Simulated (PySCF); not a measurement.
Molfile (atoms numbered from 1):
```
C4H10N2Si
     RDKit          3D

 17 16  0  0  0  0  0  0  0  0999 V2000
   -0.8693    0.5695    1.2801 C   0  0  0  0  0  0  0  0  0  0  0  0
   -0.9367   -0.2504    0.0871 N   0  0  0  0  0  0  0  0  0  0  0  0
   -1.8447   -1.7350    0.0886 Si  0  0  0  0  0  4  0  0  0  0  0  0
    0.0119    0.0353   -0.9541 C   0  0  0  0  0  0  0  0  0  0  0  0
    1.4303   -0.5414   -0.7603 C   0  0  0  0  0  0  0  0  0  0  0  0
    2.1815    0.0688    0.3287 C   0  0  0  0  0  0  0  0  0  0  0  0
    2.7690    0.5719    1.1899 N   0  0  0  0  0  0  0  0  0  0  0  0
   -0.7733    1.6345    1.0052 H   0  0  0  0  0  0  0  0  0  0  0  0
   -0.0252    0.3259    1.9496 H   0  0  0  0  0  0  0  0  0  0  0  0
   -1.7993    0.4636    1.8606 H   0  0  0  0  0  0  0  0  0  0  0  0
   -3.1165   -1.5035    0.8360 H   0  0  0  0  0  0  0  0  0  0  0  0
   -1.1549   -2.9065    0.7289 H   0  0  0  0  0  0  0  0  0  0  0  0
   -2.1064   -2.0957   -1.3383 H   0  0  0  0  0  0  0  0  0  0  0  0
   -0.3643   -0.3710   -1.9077 H   0  0  0  0  0  0  0  0  0  0  0  0
    0.0908    1.1296   -1.0884 H   0  0  0  0  0  0  0  0  0  0  0  0
    1.3703   -1.6267   -0.5757 H   0  0  0  0  0  0  0  0  0  0  0  0
    2.0126   -0.4071   -1.6870 H   0  0  0  0  0  0  0  0  0  0  0  0
  1  2  1  0
  2  3  1  0
  2  4  1  0
  4  5  1  0
  5  6  1  0
  6  7  3  0
  1  8  1  0
  1  9  1  0
  1 10  1  0
  3 11  1  0
  3 12  1  0
  3 13  1  0
  4 14  1  0
  4 15  1  0
  5 16  1  0
  5 17  1  0
M  END
```

Geometry: PBE0-D3(BJ)/def2-SVP; GIAO shifts from PySCF, gas phase, non-relativistic, averaged over equivalent atoms.

At KT3/pcSseg-1 (176 basis functions, 26 s wall time on 1 thread of an Arm Neoverse V2, shared host):
```tsv
atoms	δ (ppm)
C6	112.9
C4	55.4
C1	41.5
C5	21.5
N7	281.4
N2	33.2
Si3	-46.7
H11/H12/H13	4.59
H14/H15	3.13
H8/H9/H10	3.00
H16/H17	2.11
```

Shifts are taken against calculated references (same method and geometry level): TMS for 13C (182.31 ppm), 29Si (365.51 ppm), 1H (31.32 ppm); 15N (262.01 ppm) vs NH3.

Question: Predict the values at PBE0/pcSseg-1 on the same geometry.

Answer: 
```tsv
atoms	δ at PBE0/pcSseg-1	change
C6	126.1	+13.2
C4	53.8	-1.6
C1	40.8	-0.7
C5	20.5	-1.0
N7	308.4	+27.0
N2	24.1	-9.1
Si3	-42.8	+3.9
H11/H12/H13	4.67	+0.08
H14/H15	3.02	-0.11
H8/H9/H10	2.93	-0.07
H16/H17	2.01	-0.10
```

δ = σ(ref) − σ, references computed at the same level: TMS for 13C (σ = 184.41 ppm) and 29Si (σ = 351.99 ppm) and 1H (σ = 31.27 ppm); 15N (σ = 265.67 ppm) against NH3.

The largest change is at N7 (nitrile nitrogen). Cost: 176 basis functions, 19 s wall time on 1 thread of an Arm Neoverse V2, shared host. The order of the carbon signals is the same at both levels.

Experimental scales use liquid or dissolved standards, which lie at an offset from isolated NH3 (liquid NH3: subtract about 20 ppm). Unscaled 15N shifts of sp2 nitrogen come out 20 to 40 ppm too high even then.
